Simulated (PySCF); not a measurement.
- PBE0/pcSseg-1 with gauge-including orbitals
- coordinates at the GFN2-xTB level
- program: PySCF 2.14.0 with density-fitted response routines
- no solvent model, single conformer, non-relativistic, averaged over atoms made equivalent by symmetry, fast rotation or ring inversion

Shifts are taken against calculated references (same method and geometry level): $^{1}$H (σref 31.72) and $^{13}$C (σref 186.93) vs TMS. Acid and N–H amide carbonyl carbons lie up to 10 ppm further downfield in solution (hydrogen bonding). Shifts are as computed. Against solution values, carbons near 30 ppm lie about +3 ppm off and those near 130 ppm about +5 ppm (rms about the fit 2.1 ppm; single classes can miss by 10 ppm). Of 1328 compounds with measured shifts, 309 miss one by over three times the rms of a fit or turn the order of signals round; such compounds aren't used in these exercises. Signals without a measured value on file couldn't be tested in this way; 1H shifts scatter by 0.2 ppm about their fit, and single ones miss by 0.5 ppm. OH and NH positions are gas-phase values without hydrogen bonding to other molecules.

Task: Order these molecules by the shift of their most shielded carbon, lowest δ first.
A. COCC=O
B. FC1=C(C(F)(F)F)COC1
C. C=CC#C/C=C/C=C
D. C=C(F)NC(=O)CC

Result: D (10.0 ppm, methyl carbon), A (61.6 ppm, methyl carbon bonded to O), B (76.2 ppm, allylic sp3 CH2 bonded to O), C (101.1 ppm, alkyne carbon).

Task: Order these molecules by the shift of their most deshielded carbon-bound hydrogen, lowest δ first.
A. COCC=O
B. C=CC#C/C=C/C=C
C. C=C(F)NC(=O)CC

Result: C (5.57 ppm, hydrogen on a β carbon of an enol-ether or enamine type C=C), B (6.88 ppm, hydrogen on an alkene CH), A (10.30 ppm, hydrogen on an aldehyde carbonyl carbon).

Task: How many $^{13}$C and $^{1}$H signals does each give (equivalence by symmetry and fast rotation, but not about amide C–N or C=N bonds)? `COCC=O`, `C=CC#C/C=C/C=C`, `C=C(F)NC(=O)CC`, `FC1=C(C(F)(F)F)COC1`

Result: COCC=O: 3 C, 3 H; C=CC#C/C=C/C=C: 8 C, 8 H; C=C(F)NC(=O)CC: 5 C, 5 H; FC1=C(C(F)(F)F)COC1: 5 C, 2 H.

Run times: 4 timed runs behind this (PBE0/pcSseg-1 NMR shielding; inputs of 11 to 16 atoms) took 12 to 29 s of wall time each, on one thread of AMD EPYC 7R43 or Arm Neoverse V2 (where recorded). Some hosts were shared, so the times are rough.
